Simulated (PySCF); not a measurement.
Intended: C₃H₁₀OSi, singlet, at a GFN2-xTB geometry, WB97X/6-31G run with PySCF.

The PySCF input:
```python
from pyscf import gto, scf, dft

mol = gto.M(
    atom='''
Si   -0.366751   -0.055116   -0.438129
C    -1.244217    1.615786   -0.557129
C    -1.277095   -1.249870    0.734502
O     1.104879    0.357600    0.129158
C     2.165013   -0.478669    0.479518
H    -0.241066   -0.710165   -1.752645
H    -2.237285    1.489400   -0.974375
H    -0.700807    2.302702   -1.196794
H    -1.350363    2.086136    0.415366
H    -0.772627   -2.210999    0.796205
H    -1.332684   -0.845773    1.742643
H    -2.293060   -1.440022    0.403994
H     2.517764   -1.042921   -0.387381
H     1.866399   -1.186195    1.256890
H     2.977015    0.145177    0.855289
''',
    basis='6-31g',
    charge=0,
    spin=0,
    verbose=4,
)

mf = dft.RKS(mol)
mf.xc = 'wb97x'
mf.omega = 0.5669
mf.kernel()
```

What the program printed (banner, timings and long lists left out):

```
PySCF version 2.14.0

[INPUT] verbose = 4
[INPUT] num. atoms = 15
[INPUT] num. electrons = 50
[INPUT] charge = 0
[INPUT] spin (= nelec alpha-beta = 2S) = 0
[INPUT] symmetry False subgroup None
[INPUT] Mole.unit = angstrom
[INPUT] Symbol           X                Y                Z      unit          X                Y                Z       unit  Magmom
[...]
nuclear repulsion = 248.374546133499
number of shells = 47
number of NR pGTOs = 174
number of NR cGTOs = 69
basis = 6-31g
ecp = {}

******** <class 'pyscf.dft.rks.RKS'> ********
method = RKS
initial guess = minao
damping factor = 0
level_shift factor = 0
DIIS = <class 'pyscf.scf.diis.CDIIS'>
diis_start_cycle = 1
diis_space = 8
diis_damp = 0
SCF conv_tol = 1e-09
SCF conv_tol_grad = None
SCF max_cycles = 50
direct_scf = True
direct_scf_tol = 1e-13
XC library pyscf.dft.libxc version 7.1.2
    S. Lehtola, C. Steigemann, M. J. T. Oliveira, and M. A. L. Marques,  SoftwareX 7, 1–5 (2018)
XC functionals = wb97x
    J.-D. Chai and M. Head-Gordon,  J. Chem. Phys. 128, 084106 (2008)
radial grids:
    Treutler-Ahlrichs [JCP 102, 346 (1995); DOI:10.1063/1.469408] (M4) radial grids

becke partition: Becke, JCP 88, 2547 (1988); DOI:10.1063/1.454033
pruning grids: <function nwchem_prune>
grids dens level: 3
symmetrized grids: False
atomic radii adjust function: <function treutler_atomic_radii_adjust>
small_rho_cutoff = 0
Set gradient conv threshold to 3.16228e-05
Initial guess from minao.
tot grids = 173696
init E= -485.447815438901
[...]
cycle= 1 E= -484.859624741344  delta_E= 0.588  |g|= 0.591  |ddm|= 3.13
[...]
cycle= 2 E= -484.891224306968  delta_E= -0.0316  |g|= 0.514  |ddm|= 0.902
[...]
cycle= 3 E= -484.938761399284  delta_E= -0.0475  |g|= 0.0412  |ddm|= 0.402
[...]
cycle= 4 E= -484.939321990667  delta_E= -0.000561  |g|= 0.014  |ddm|= 0.0693
[...]
cycle= 5 E= -484.939379256925  delta_E= -5.73e-05  |g|= 0.00191  |ddm|= 0.0164
[...]
cycle= 6 E= -484.939380990497  delta_E= -1.73e-06  |g|= 0.000347  |ddm|= 0.00471
[...]
cycle= 7 E= -484.939381073562  delta_E= -8.31e-08  |g|= 0.000112  |ddm|= 0.00112
[...]
cycle= 8 E= -484.939381081696  delta_E= -8.13e-09  |g|= 3.61e-05  |ddm|= 0.000323
[...]
cycle= 9 E= -484.939381082647  delta_E= -9.51e-10  |g|= 7.8e-06  |ddm|= 0.000119
[...]
Extra cycle  E= -484.93938108269  delta_E= -4.27e-11  |g|= 3.68e-06  |ddm|= 1.96e-05
converged SCF energy = -484.93938108269
```

### Question
Why isn't this the intended calculation, and what should change?

### Answer
Omega was given in inverse ångström, but PySCF reads inverse bohr. The run ends without an error, but with the wrong result: -484.93938 Eh against -484.92096 Eh for the correct input (-11.56 kcal/mol). Mend: drop the line or give bohr^-1.
```diff
 mf.xc = 'wb97x'
-mf.omega = 0.5669
 mf.kernel()
```
